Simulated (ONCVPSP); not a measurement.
Pseudopotential generation for Ca: ONCV, LDA (Perdew-Zunger), scalar-relativistic.

The input file (ONCVPSP 4.0.1):

```
# ATOM AND REFERENCE CONFIGURATION
# atsym  z   nc   nv     iexc    psfile
  Ca 20.00    3    4        3      upf
#
#   n    l    f
    1    0    2.00
    2    0    2.00
    2    1    6.00
    3    0    2.00
    3    1    6.00
    3    2    0.50
    4    0    1.50
#
# PSEUDOPOTENTIAL AND OPTIMIZATION
# lmax
    2
#
#   l,   rc,      ep,       ncon, nbas, qcut
    0    1.90    0.00    5    9    5.40
    1    1.80    0.00    3    8    6.70
    2    1.95    0.00    4    9    8.20
#
# LOCAL POTENTIAL
# lloc, lpopt,  rc(5),   dvloc0
    4    5    1.70    1.00
#
# VANDERBILT-KLEINMAN-BYLANDER PROJECTORs
# l, nproj, debl
    0    2    0.40
    1    1    2.90
    2    2    0.60
#
# MODEL CORE CHARGE
# icmod, fcfact, rcfact
    3    5.00    1.45
#
# LOG DERIVATIVE ANALYSIS
# epsh1, epsh2, depsh
   -3.00    5.00    0.02
#
# OUTPUT GRID
# rlmax, drl
    6.00    0.01
#
# TEST CONFIGURATIONS
# ncnf
    4
# nvcnf
#   n    l    f
    4
    3    0    2.00
    3    1    6.00
    3    2    0.00
    4    0    2.00
#
    4
    3    0    2.00
    3    1    6.00
    3    2    0.00
    4    0    1.00
#
    4
    3    0    2.00
    3    1    6.00
    3    2    0.00
    4    0    0.00
#
    4
    3    0    2.00
    3    1    5.00
    3    2    0.00
    4    0    2.00
#
```

Command:

```bash
oncvpsp.x < Ca.dat > Ca.out
```

The program printed (shortened: citation, most of the input echo, consistency checks and plot data are left out):

```
ONCVPSP  (Optimized Norm-Conservinng Vanderbilt PSeudopotential)
scalar-relativistic version 4.0.1

#   n    l    f        energy (Ha)
    1    0    2.00    -1.4466647E+02
    2    0    2.00    -1.5117412E+01
    2    1    6.00    -1.2232423E+01
    3    0    2.00    -1.6643314E+00
    3    1    6.00    -9.7501327E-01
    3    2    0.50    -4.5785541E-02
    4    0    1.50    -1.3005903E-01

Reference configufation results
  iterations    27
  all-electron total energy (Ha)   -6.78651471D+02

Begin loop to  construct optimized pseudo wave functions
and semi-local pseudopoentials for all angular momenta

Calculating optimized projector #   1

 for l=   0

    Fraction of norm inside rc  0.936285
    Optimizing pswf for qcut=   5.39 a_B^-1,  ecut=  14.53 Ha
    Residual kinetic energy error=  1.84D-04 Ha

    Energy error per electron        Cutoff
         Ha          eV             Ha
         0.01000     0.27211        4.35
         0.00100     0.02721       11.59
         0.00010     0.00272       22.27
         0.00001     0.00027       60.69

Calculating optimized projector #   2

 for l=   0

    Fraction of norm inside rc  0.042177
    Optimizing pswf for qcut=   5.39 a_B^-1,  ecut=  14.53 Ha
    Residual kinetic energy error=  6.08D-05 Ha

    Energy error per electron        Cutoff
         Ha          eV             Ha
         0.01000     0.27211        2.92
         0.00100     0.02721        8.88
         0.00010     0.00272       13.72
         0.00001     0.00027       28.07

Calculating optimized projector #   1

 for l=   1

    Fraction of norm inside rc  0.845997
    Optimizing pswf for qcut=   6.71 a_B^-1,  ecut=  22.52 Ha
    Residual kinetic energy error=  5.65D-07 Ha

    Energy error per electron        Cutoff
         Ha          eV             Ha
         0.01000     0.27211       10.81
         0.00100     0.02721       14.44
         0.00010     0.00272       17.41
         0.00001     0.00027       19.77

   Wellstate for l =  2  n =  4
     eigenvalue =   0.5542
     asymptotic potential =   1.0542
     half-point radius =  4.5224

Calculating optimized projector #   1

 for l=   2

    Fraction of norm inside rc  0.416232
    Optimizing pswf for qcut=   8.20 a_B^-1,  ecut=  33.63 Ha
    Residual kinetic energy error=  2.90D-06 Ha

    Energy error per electron        Cutoff
         Ha          eV             Ha
         0.01000     0.27211       17.19
         0.00100     0.02721       22.27
         0.00010     0.00272       26.16
         0.00001     0.00027       30.10

Calculating optimized projector #   2

 for l=   2

    Fraction of norm inside rc  0.216620
    Optimizing pswf for qcut=   8.20 a_B^-1,  ecut=  33.63 Ha
    Residual kinetic energy error=  1.02D-06 Ha

    Energy error per electron        Cutoff
         Ha          eV             Ha
         0.01000     0.27211       18.64
         0.00100     0.02721       23.89
         0.00010     0.00272       27.93
         0.00001     0.00027       30.88

Construct Vanderbilt / Kleinmman-Bylander projectors

B matrix Hermiticity error, ll=   0
   1   2    7.1433E-05

  Orthonormal projector coefficients  2.6942E+00 -2.9078E-01

B matrix Hermiticity error, ll=   2
   1   2    2.7427E-05

  Orthonormal projector coefficients -5.2528E+00 -1.3632E+00

Model core correction analysis
  based on d2Exc/dn_idn_j

d2excae - all-electron derivatives

   -3.755806D-02   -3.414416D-02   -1.515763D-02   -2.444795D-03
   -3.414449D-02   -3.221623D-02   -1.599060D-02   -3.411685D-03
   -1.515840D-02   -1.599106D-02   -1.758895D-02   -1.656454D-02
   -2.444683D-03   -3.411078D-03   -1.655255D-02   -2.922920D-02

d2excps - pseudofunction derivatives with no core correction

   -4.394044D-02   -3.756802D-02   -1.611009D-02   -2.985981D-03
   -3.756868D-02   -3.554701D-02   -1.748619D-02   -3.628462D-03
   -1.611097D-02   -1.748682D-02   -1.827557D-02   -1.657471D-02
   -2.986046D-03   -3.627879D-03   -1.656272D-02   -2.927101D-02

rms 2nd derivative error    2.273746E-03

rmatch, rhocmatch    0.6182    9.9317

Teter function model core charge with specified parameters

d2excps - pseudofunction derivatives with core correction

   -3.490573D-02   -3.257354D-02   -1.490882D-02   -2.349231D-03
   -3.257347D-02   -3.218848D-02   -1.658277D-02   -3.296214D-03
   -1.490942D-02   -1.658328D-02   -1.801029D-02   -1.649921D-02
   -2.349082D-03   -3.295594D-03   -1.648723D-02   -2.922522D-02

rms 2nd derivative error    9.023201E-04

Pseudoatom total energy  -37.049256

Diagnostic tests using Vanderbilt-Kleinman-Bylander pseudopotentials
  1 or more projectors used as specified by nproj input data

   l    rcore       rmatch      e in        delta e   norm test  slope test

   0   1.9034689   1.9612623  -1.6643314   0.0000003   1.0000967   1.0000921
   0   1.9034689   1.9612623  -0.1300590   0.0000012   1.0000195   1.0000166

   1   1.8036985   1.8584627  -0.9750133  -0.0000074   0.9999946   0.9999981

   2   1.9612623   2.0208105  -0.0457855   0.0000009   1.0000270   1.0000209
   2   1.9612623   2.0208105   0.5542145  -0.0000003   1.0001006   1.0001006

 Testing for bound ghosts
   n   l    E NL Schr. Eq   E Basis Diag.   E Cutoff

   1   0       -1.664331       -1.664330     96.68
   2   0       -0.130058       -0.062839     96.68

   2   1       -0.975021       -0.974958     68.55

   3   2       -0.045785       -0.029462    115.01

 Testing for highly-localized positive-energy ghosts
       l    <radius>/rc     E Basis Diag.   E Cutoff

Test configuration 0

   n   l     f        eae           eps        diff
   1   0  2.0000 -144.66647075
   2   0  2.0000  -15.11741185
   2   1  6.0000  -12.23242265
   3   0  2.0000   -1.66433138   -1.66433109    2.89D-07
   3   1  6.0000   -0.97501327   -0.97502065   -7.38D-06
   3   2  0.5000   -0.04578554   -0.04578460    9.45D-07
   4   0  1.5000   -0.13005903   -0.13005783    1.21D-06

    Total energies and differences
      AE_ref= -6.78651471D+02  AE_tst= -6.78651471D+02  dif=  0.00D+00
      PS_ref= -3.70492565D+01  PS_tst= -3.70492565D+01  dif=  2.84D-14
      PSP excitation error= -2.84D-14

Test configuration 1

   n   l     f        eae           eps        diff
   1   0  2.0000 -144.71966239
   2   0  2.0000  -15.18190054
   2   1  6.0000  -12.29581184
   3   0  2.0000   -1.72070153   -1.71951722    1.18D-03
   3   1  6.0000   -1.02814423   -1.02736372    7.81D-04
   4   0  2.0000   -0.14217520   -0.14215086    2.43D-05

    Total energies and differences
      AE_ref= -6.78651471D+02  AE_tst= -6.78689036D+02  dif= -3.76D-02
      PS_ref= -3.70492565D+01  PS_tst= -3.70869348D+01  dif= -3.77D-02
      PSP excitation error=  1.13D-04

Test configuration 2

   n   l     f        eae           eps        diff
   1   0  2.0000 -144.98081085
   2   0  2.0000  -15.44191952
   2   1  6.0000  -12.55590718
   3   0  2.0000   -1.97692044   -1.97608023    8.40D-04
   3   1  6.0000   -1.28308897   -1.28235022    7.39D-04
   4   0  1.0000   -0.33716067   -0.33712780    3.29D-05

    Total energies and differences
      AE_ref= -6.78651471D+02  AE_tst= -6.78451533D+02  dif=  2.00D-01
      PS_ref= -3.70492565D+01  PS_tst= -3.68494557D+01  dif=  2.00D-01
      PSP excitation error=  1.37D-04

Test configuration 3

psatom: WARNING lschvkbb convergence error n,l,iter=   3   2   3
ea(ii),et,emin,emax -4.578460E-02 -5.036306E-02 -5.036306E-02 -5.036306E-02
run_config: WARNING for fully non-local PS atom, stg. 1
 WARNING no output for configuration 4

Test configuration 4

psatom: WARNING lschvkbb convergence error n,l,iter=   3   2   3
ea(ii),et,emin,emax -4.578460E-02 -5.036306E-02 -5.036306E-02 -5.036306E-02
run_config: WARNING for fully non-local PS atom, stg. 1
 WARNING no output for configuration 5
```

The run took about 2.7 s on one core of a shared server CPU.
